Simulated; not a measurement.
All-electron atom: Cu+ in [Ar] 3d9.5 4d0.5 (fractional occupations, a model configuration). Calculated with a radial shooting solver on a logarithmic mesh with Libxc functionals: scalar-relativistic Kohn-Sham, TASK exchange with Perdew-Wang LDA correlation, spin-polarised, spherical densities, finite nucleus; open shells are filled with parallel spins first; meta-GGA in the generalised Kohn-Sham scheme; Fermi nuclear charge, rms radius 3.8823 fm.

Radial electron density D(r) = 4 pi r^2 rho(r):

```
   r/bohr * D(r) (the largest magnitude, 40.1, reaches the edge; | marks zero)
 0.002345 | *
  0.00273 | *
 0.003153 |  *
  0.00367 |  *
 0.004273 |    *
 0.004974 |     *
 0.005791 |       *
 0.006741 |         *
 0.007848 |           *
 0.009063 |              *
  0.01055 |                 *
  0.01228 |                     *
   0.0143 |                          *
  0.01665 |                               *
  0.01938 |                                   *
  0.02256 |                                        *
  0.02606 |                                            *
  0.03033 |                                              *
  0.03531 |                                               *
  0.04111 |                                               *
  0.04786 |                                             *
  0.05572 |                                          *
  0.06486 |                                       *
  0.07491 |                                     *
   0.0872 |                                      *
   0.1015 |                                         *
   0.1182 |                                              *
   0.1376 |                                                   *
   0.1602 |                                                      *
   0.1865 |                                                     *
   0.2153 |                                               *
   0.2507 |                                      *
   0.2919 |                              *
   0.3398 |                        *
   0.3955 |                       *
   0.4605 |                          *
   0.5361 |                             *
   0.6191 |                              *
   0.7207 |                            *
    0.839 |                       *
   0.9768 |                *
    1.137 |           *
    1.324 |      *
    1.541 |   *
     1.78 | *
    2.072 |*
    2.412 |*
    2.808 *
    3.269 *
    3.806 *
     4.43 *
    5.117 *
    5.957 *
    6.934 *
    8.073 *
    9.398 *
    10.94 *
    12.74 *
    14.71 *
    17.12 *
```

D(r) has 4 maxima, at r = 0.0365, 0.165, 0.604, 6.77 bohr, and minima at 0.0786, 0.377, 4.02 bohr, inside which lie 2.11, 10.84, 27.53 electrons.

Cost: the calculation behind this took 0.22 s (wall time) on one thread (processor not recorded).
